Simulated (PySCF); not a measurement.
An unknown is described by computed data only.

Elements present: C, H, O and P. Monoisotopic mass: 142.0548 u.

| Property | Result |
| --- | --- |
| Dipole | 1.65 D [PBE0/pcSseg-1] |
| Rotational structure | rotational constants A, B, C: 2.530, 0.951, 0.812 GHz [GFN2-xTB] |
| NMR, other nuclei | isotropic shieldings of nuclei other than C and H, by class: -30 (1 O), 208 (1 P) ppm [GIAO PBE0/pcSseg-1] |
| 1H NMR | chemical shifts (computed TMS as zero) by class: 6.81 (1 H), 3.04 (1 H), 2.53 (3 H), 1.41 (6 H) ppm [GIAO PBE0/pcSseg-1] |
| 13C NMR | chemical shifts (computed TMS as zero) by class: 222.0 (1 C), 160.7 (1 C), 127.9 (1 C), 38.1 (1 C), 31.2 (2 C), 18.6 (1 C) ppm [GIAO PBE0/pcSseg-1] |

Electronic properties: PySCF, gas phase, density fitting. Levels stand in brackets. The structure is a single GFN2-xTB conformer in the gas phase; no vibrational or solvent corrections. Each NMR value is the plain mean over a class of atoms that symmetry, rotation or inversion makes alike.

Question: Which formula fits the mass and the elements?

Answer: C7H11OP (calculated 142.0548). No other formula that holds each of these elements comes within 0.0003 u with a fitting electron parity and a possible valence count.

Question: Propose a structure and show how it fits.

Answer: Numbering: `[CH3:1][c:2]1[cH:3][p:4][c:5]([CH:6]([CH3:7])[CH3:8])[o:9]1`. 7 carbons fall into 6 classes; from least to most shielded: substituted aromatic carbon [C5] (222.0 ppm), substituted aromatic carbon [C2] (160.7 ppm), aromatic CH carbon [C3] (127.9 ppm), benzylic-type carbon [C6] (38.1 ppm), methyl carbon [C7/C8] (31.2 ppm, 2 C), benzylic-type carbon [C1] (18.6 ppm). Hydrogen classes from least to most shielded: 1 H on an aromatic CH carbon, C3 (6.81 ppm), 1 H on a benzylic-type carbon, C6 (3.04 ppm), 3 H on a benzylic-type carbon, C1 (2.53 ppm), 6 H on 2 methyl carbons, C7/C8 (1.41 ppm). The other shieldings belong to: -30 ppm, furan-type oxygen [O9]; 208 ppm, phosphorus bonded to 2 C [P4]. By its constants the optimised geometry is an asymmetric top. Structure: `Cc1cpc(C(C)C)o1`. Computed isomers that give other values at the same levels: `C=CC1=C[P@@](C)(=O)CC1` (13C chemical shifts (computed TMS as zero) by class: 160.2 (1 C), 143.9 (1 C), 138.1 (1 C), 125.4 (1 C), 32.6 (1 C), 28.3 (1 C), 19.8 (1 C) ppm); `C/C=C\P1(=O)CC=CC1` (13C chemical shifts (computed TMS as zero) by class: 157.6 (1 C), 135.2 (2 C), 134.0 (1 C), 37.6 (2 C), 22.0 (1 C) ppm); `C=CP1CCC(=O)CC1` (13C chemical shifts (computed TMS as zero) by class: 215.1 (1 C), 155.5 (1 C), 130.9 (1 C), 38.1 (2 C), 23.7 (2 C) ppm). The assignments are read from this structure; whether some other isomer fits the data as well wasn't checked.

The values belong to the conformer `[CH3:1][c:2]1[cH:3][p:4][c:5]([CH:6]([CH3:7])[CH3:8])[o:9]1`: P4–C5–C6–C7 -68°.

Cost: 4 timed runs behind this (PBE0/pcSseg-1 NMR shielding; inputs of 20 atoms) took 32 s to 2 min of wall time each, on one thread of Arm Neoverse V1 or Arm Neoverse V2 (where recorded). Some hosts were shared, so the times are rough.
